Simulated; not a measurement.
Final energies of WF6 in kcal/mol relative to the state "singlet", each level at its own relaxed geometry (unnamed code in def2-TZVP with def2 ECPs; open shells unrestricted; singlets unrestricted at PBE, unrestricted at r2SCAN, unrestricted at B3LYP (VWN5), unrestricted at PBE0). A star marks a level that ends at another structure (bonds, symmetry or shape) than PBE0. Multiplicity 5 is not shown (unconverged, doubtful, dissociated or too high). These are local relaxations, not a global search.

The multiplicity alone is fixed; the levels may sit in different spatial states of the open shells.

The structure taken as zero, at PBE0/def2-TZVP with def2 ECPs:

```xyz
7

W      0.0000     0.0000     0.0000
F      1.1209    -0.4649    -1.3747
F     -1.1209     0.4648     1.3748
F     -1.1475     0.7798    -1.1991
F     -0.8885    -1.5932    -0.1859
F      0.8886     1.5933     0.1856
F      1.1474    -0.7796     1.1992
```
Charge 0, spin multiplicity 1.

```csv
state,ends at PBE0 as,PBE,r2SCAN,B3LYP (VWN5),PBE0
triplet,"bonds of the start, six-coordinate with largest angles of 166° and 165° (C2)",109.7*,108.8,105.2,106.5
singlet,"bonds of the start, octahedral (Oh)",0.0,0.0,0.0,0.0
```

* triplet, PBE: same bonds, octahedral (D2h); against PBE0: F–W 1.85/1.95 against 1.83/1.85/2.05 Å; sorted bond angles differing by up to 24°, perhaps another electronic state.

Spin–orbit coupling is left out, which matters for heavy atoms.
